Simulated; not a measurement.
Relaxation of a periodic cell of 17 atoms, Si16F (host Si, host structure diamond, interstitial F), to a largest force component of 0.08 eV/Å in at most 25 steps.

Theory: DFT PBE, scalar-relativistic, plane waves, PAW. Settings: accuracy low, cutoff 420 eV, k mesh 2x2x2, fermi-dirac smearing 0.02 eV, spin collinear.

```xyz
17
Lattice="0.0000 5.4300 5.4300 5.4300 0.0000 5.4300 5.4300 5.4300 0.0000" Properties=species:S:1:pos:R:3
Si 0.000 0.000 0.000
Si 1.357 1.357 1.357
Si 2.715 2.715 0.000
Si 4.072 4.072 1.357
Si 2.715 0.000 2.715
Si 4.072 1.357 4.072
Si 5.430 2.715 2.715
Si 6.787 4.072 4.072
Si 0.000 2.715 2.715
Si 1.357 4.072 4.072
Si 2.715 5.430 2.715
Si 4.072 6.787 4.072
Si 2.715 2.715 5.430
Si 4.072 4.072 6.787
Si 5.430 5.430 5.430
Si 6.787 6.787 6.787
F 3.320 6.122 6.095
```

Task: Where does it end, and by what steps?

Result: The run converged. The threshold is loose, so the end isn't yet a minimum. The force dipped under the threshold on the way, but the program's further checks kept it going. Limits of this set-up: coarse k mesh, low accuracy level. After 12 steps the energy has fallen by 0.686 eV; F17 moved furthest, 1.00 Å.

| step | energy less start (eV) | largest force component (eV/Å) | accepted |
| --- | --- | --- | --- |
| 0 | 0.0000 | 0.883 | yes |
| 1 | -0.1340 | 0.329 | yes |
| 2 | -0.1634 | 0.152 | yes |
| 3 | -0.2279 | 0.272 | yes |
| 4 | -0.3288 | 0.370 | yes |
| 5 | -0.4678 | 0.477 | yes |
| 6 | -0.5906 | 0.206 | yes |
| 7 | -0.6432 | 0.077 | yes |
| 8 | -0.6432 | 0.077 | yes |
| 9 | -0.6501 | 0.092 | yes |
| 10 | -0.6512 | 0.453 | yes |
| 11 | -0.6797 | 0.105 | yes |
| 12 | -0.6859 | 0.026 | yes |

```xyz
17
Lattice="0.0000 5.4300 5.4300 5.4300 0.0000 5.4300 5.4300 5.4300 0.0000" Properties=species:S:1:pos:R:3
Si -0.034 0.017 0.016
Si 1.531 1.261 1.259
Si 2.776 2.825 0.016
Si 4.085 4.138 1.414
Si 2.776 0.017 2.823
Si 4.085 1.416 4.136
Si 5.461 2.763 2.762
Si 6.809 4.138 4.136
Si 0.117 2.670 2.669
Si 1.354 4.076 4.074
Si 2.736 5.482 2.768
Si 4.144 6.863 4.074
Si 2.736 2.769 5.481
Si 4.144 4.076 6.862
Si 5.453 5.483 5.481
Si 6.820 6.831 6.829
F 2.629 5.597 5.595
```

Time of the run: 4 min on 1 thread of Intel(R) Xeon(R) Platinum 8559C (Emerald Rapids) (shared host), peak memory 0.74 GiB.
